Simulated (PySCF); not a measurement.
# A survey of ¹⁹F NMR shifts

PySCF calculation with GFN2-xTB structure and shieldings: GIAO PBE0/pcSseg-1; fast rotation and ring inversion assumed for equivalent nuclei, no solvent, one conformer, non-relativistic Hamiltonian.

Shieldings were converted by a linear fit to measured shifts: ¹⁹F: δ = 146.13 − 0.903σ +14.6 on sp3 carbon (rms 6.0 ppm, 223 shifts, 7.0 ppm with the 5 outliers that the fit left out vs CFCl3, solution or neat liquid). A few per cent of atoms miss by over 2 rms, more outside the fitted compound classes.

**Question.** Give the ¹⁹F shifts of `Oc1ccc(C(F)(F)F)o1`, `FC(F)(F)c1snnc1C1CC1`.

**Answer.** 
| compound | environment | δ (ppm) |
| --- | --- | --- |
| Oc1ccc(C(F)(F)F)o1 | fluorine of a CF3 group (×3) | -65.0 |
| FC(F)(F)c1snnc1C1CC1 | fluorine of a CF3 group (×3) | -53.1 |

**Question.** Match the shifts -59.3, -157.3, -213.2, -225.7 ppm to `FC(F)(F)c1nnsc1C1CC1`, `CS[SiH2]C[SiH2][C@@H](C)F`, `CC[C@H](F)[SiH](OC)OC`, `CCO[Si@@H](O)C[C@H](C)F`.

**Answer.** -59.3: FC(F)(F)c1nnsc1C1CC1 (fluorine of a CF3 group); -157.3: CCO[Si@@H](O)C[C@H](C)F (fluorine on an sp3 carbon); -213.2: CS[SiH2]C[SiH2][C@@H](C)F (fluorine on an sp3 carbon); -225.7: CC[C@H](F)[SiH](OC)OC (fluorine on an sp3 carbon).

Run times: 6 timed runs behind this (PBE0/pcSseg-1 NMR shielding; inputs of 13 to 22 atoms) took 45 s to 3 min of wall time each (median 1.8 min), on one thread of various Arm Neoverse and Intel Xeon processors (where recorded). Some hosts were shared with other jobs, which can slow a run.
